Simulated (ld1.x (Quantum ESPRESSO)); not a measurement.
Building the RRKJ potential for I (PBE, fully relativistic).

Input for ld1.x (Quantum ESPRESSO) 7.5:

```
&input
   title='I', zed=53., rel=2, dft='PBE', iswitch=3,
   config='[Kr] 4d10 5s1.5 5p5.5', rel_dist='average',
   nld=3, rlderiv=1.95, eminld=-3.0, emaxld=5.0, deld=0.02
 /
 &inputp
   pseudotype=2, tm=.false., lloc=1,
   nlcc=.true., rcore=1.05,
   file_pseudopw='I.UPF', file_wfcaegen='ae.wfc', file_wfcncgen='nc.wfc', file_beta='beta', file_chi='chi'
 /
2
5S  1  0   1.50   0.00  1.80  1.80  0.0
5P  2  1   5.50   0.00  1.75  1.75  0.0
 &test
   configts(1)='5s1.5 5p5.5'
 /
```

Command:

```bash
ld1.x < I.in > I.out
```

The program printed (shortened: banner, matrices, multipoles, cross overlaps and the repeated all-electron block are left out):

```
[... start of the log left out ...]
     s(4D/4D) =  1.000000  <r> =   0.9140  <r2> =    0.9784  r(max) =   0.7728
     s(4D/4D) =  1.000000  <r> =   0.9254  <r2> =    1.0033  r(max) =   0.7825
     s(5S/5S) =  1.000000  <r> =   1.9589  <r2> =    4.3504  r(max) =   1.6984
     s(5P/5P) =  1.000000  <r> =   2.3733  <r2> =    6.5034  r(max) =   1.9733
     s(5P/5P) =  1.000000  <r> =   2.4950  <r2> =    7.2009  r(max) =   2.0487

     ------------------------ End of All-electron run ------------------------

     --------------------- Generating NC pseudopotential ---------------------

      Generating local pot.: lloc=1, j= 0.50, matching radius rcloc =   1.7500

      Generating local pot.: lloc=1, j= 1.50, matching radius rcloc =   1.7500

      Computing core charge for nlcc:

       r > 1.06 : true rho core
       r < 1.06 : rho core = a sin(br)/r    a=  25.82  b=   2.44

      Integrated core pseudo-charge :  16.03

     Fully relativistic calculation: |psi|^2

     Wfc 5S LC norm =  0.99988390 SC norm =  0.00011069 missing  0.00000541
     Message from routine compute phi:
     negative determinant

      ld=  -0.139024 f2ae -1.227756 faenor  0.432978
           0        1248        1247   99.953800721133646

 %%%%%%%%%%%%%%%%%%%%%%%%%%%%%%%%%%%%%%%%%%%%%%%%%%%%%%%%%%%%%%%%%%%%%%%%%%%%%%
     Error in routine compute_chi (1):
     n is too large
 %%%%%%%%%%%%%%%%%%%%%%%%%%%%%%%%%%%%%%%%%%%%%%%%%%%%%%%%%%%%%%%%%%%%%%%%%%%%%%

     stopping ...
```

The run stopped because the Bessel-function wave could not be built (negative determinant in compute_phi), and the routine for χ then failed on it.

The run took about 0.57 s on one core of a shared server CPU.
